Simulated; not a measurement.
Results of a calculation; reference values are marked as such.
Ru4+, 40 electrons, occupied as [Kr] 4d4 (the NIST ground configuration).

Level of theory: Dirac Kohn-Sham, BLYP, spin-unpolarised, spherical densities, point nucleus; open shells are shared between the two j in proportion to 2j + 1 (a radial shooting solver on a logarithmic mesh with Libxc functionals).

Energy parts (eV):
total: -123224.202
kinetic: 128245.039
electron-nucleus: -296013.551
Hartree: 48151.786
exchange-correlation: -3607.475

Orbitals (lengths in bohr, moments of r in powers of bohr; r(90%) holds 90 % of the orbital's charge):
| orbital | occ. | eigenvalue (eV) | <r^4> | <r^2> | r(90%) |
|---|---|---|---|---|---|
| 1s1/2 | 2 | -21982.70 | 5.907e-06 | 0.001509 | 0.0599 |
| 2s1/2 | 2 | -3205.363 | 0.001074 | 0.02495 | 0.225 |
| 2p1/2 | 2 | -2966.104 | 0.0007075 | 0.01876 | 0.202 |
| 2p3/2 | 4 | -2835.111 | 0.0008011 | 0.02011 | 0.209 |
| 3s1/2 | 2 | -607.3449 | 0.05314 | 0.1856 | 0.594 |
| 3p1/2 | 2 | -514.5658 | 0.05394 | 0.1822 | 0.598 |
| 3p3/2 | 4 | -492.3243 | 0.05971 | 0.1919 | 0.613 |
| 3d3/2 | 4 | -328.0709 | 0.05828 | 0.1747 | 0.608 |
| 3d5/2 | 6 | -323.7340 | 0.06021 | 0.1778 | 0.613 |
| 4s1/2 | 2 | -126.8572 | 1.920 | 1.136 | 1.45 |
| 4p1/2 | 2 | -98.6495 | 2.683 | 1.320 | 1.58 |
| 4p3/2 | 4 | -95.0394 | 2.959 | 1.387 | 1.62 |
| 4d3/2 | 1.6 | -52.0039 | 8.123 | 2.187 | 2.09 |
| 4d5/2 | 2.4 | -51.5452 | 8.370 | 2.221 | 2.11 |
| 5s1/2 | 0 | -39.6754 | 55.98 | 6.298 | 3.37 |
| 5p1/2 | 0 | -32.4224 | 88.37 | 7.896 | 3.78 |
| 5p3/2 | 0 | -31.7941 | 94.68 | 8.182 | 3.85 |

The highest occupied level is 4d5/2 at -51.545 eV. Summed over all electrons, <r^2> = 22.73 bohr^2, which gives a Langevin (diamagnetic) susceptibility term of -18 x 10^-6 cm^3/mol. The density falls to 0.001 e/bohr^3 at r = 3.03 bohr. For comparison, the ionisation energy in NIST's Atomic Spectra Database is 59 eV (theoretical). In exact Kohn-Sham theory the highest level is minus the ionisation energy, but local and semilocal functionals leave it too shallow, through self-interaction and a potential that decays too fast; potentials with the right tail come closer.

Beside tabulated values, note that spin-unpolarised runs miss the spin-polarisation part of the exchange energy of open shells.

Time and hardware: the calculation behind this took 0.17 s on one thread (processor not recorded).
